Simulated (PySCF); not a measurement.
Members of one family of related compounds. Computed, not measured: PySCF, TDDFT CAM-B3LYP/def2-SVPD, vertical, gas phase, core orbitals frozen in the response. Geometries: PBE0-D3(BJ)/def2-SVP; one conformer of each isolated species. Triplets are in the Tamm–Dancoff approximation. 'Strongest' means the level of largest summed f among the lowest 10 singlets; it needn't be the same kind of state in each.

Question: Rank by computed lowest singlet excitation energy, lowest first.
A. `OB(O)CS`
B. `C/N=C/CS`
C. `NC(=O)CS`
D. `CC(=S)CS`
E. `CC(=O)CS`

Answer: D (2.50 eV), E (4.31 eV), B (5.12 eV), A (5.30 eV), C (5.61 eV).

```json
{"SMILES": "CC(=S)CS", "S1 (eV)": "2.50", "first f ≥ 0.01 (nm)": "280", "α (au)": "80.7", "f (strongest)": "0.26", "gap (eV)": "6.68", "strongest (eV)": "5.58", "S1 mainly": "H→L (97%)"}
{"SMILES": "CC(=O)CS", "S1 (eV)": "4.31", "first f ≥ 0.01 (nm)": "208", "α (au)": "61.1", "f (strongest)": "0.11", "gap (eV)": "8.64", "strongest (eV)": "8.08", "S1 mainly": "H→L (57%)"}
{"SMILES": "C/N=C/CS", "S1 (eV)": "5.12", "first f ≥ 0.01 (nm)": "208", "α (au)": "69.7", "f (strongest)": "0.22", "gap (eV)": "8.99", "strongest (eV)": "7.57", "S1 mainly": "H-1→L (74%)"}
{"SMILES": "OB(O)CS", "S1 (eV)": "5.30", "first f ≥ 0.01 (nm)": "215", "α (au)": "56.3", "f (strongest)": "0.05", "gap (eV)": "8.05", "strongest (eV)": "8.06", "S1 mainly": "H→L (34%)"}
{"SMILES": "NC(=O)CS", "S1 (eV)": "5.61", "first f ≥ 0.01 (nm)": "194", "α (au)": "57.7", "f (strongest)": "0.08", "gap (eV)": "9.24", "strongest (eV)": "7.75", "S1 mainly": "H→L+2 (33%)"}
```

H and L stand for HOMO and LUMO.

- `CC(=S)CS`: S1 has the pattern of n→π* at C=S.
- `CC(=O)CS`: Löwdin shares by element: HOMO sulfur 52%, oxygen 18%, carbon 18% or more; LUMO carbon 39% or more, oxygen 27%, sulfur 20%.
- `C/N=C/CS`: Löwdin shares by element: HOMO sulfur 71%, carbon 15% or more, hydrogen 6% or more; LUMO carbon 32% or more, nitrogen 27%, sulfur 24% (atoms not listed hold the other 17%).
- `OB(O)CS`: Löwdin shares by element: HOMO sulfur 73%, carbon 12%, hydrogen 6% or more, boron 4%; LUMO boron 35%, oxygen 31%, hydrogen 11% or more (atoms not listed hold the other 22%).
- `NC(=O)CS`: Löwdin shares by element: HOMO sulfur 45%, oxygen 28%, carbon 16%; LUMO sulfur 48%, hydrogen 17% or more, carbon 17% (atoms not listed hold the other 18%).

Run times: 5 timed runs behind this (TDDFT CAM-B3LYP/def2-SVPD; inputs of 10 to 12 atoms) took 28 s to 2 min of wall time each (median 98 s), on one thread (processor not recorded).
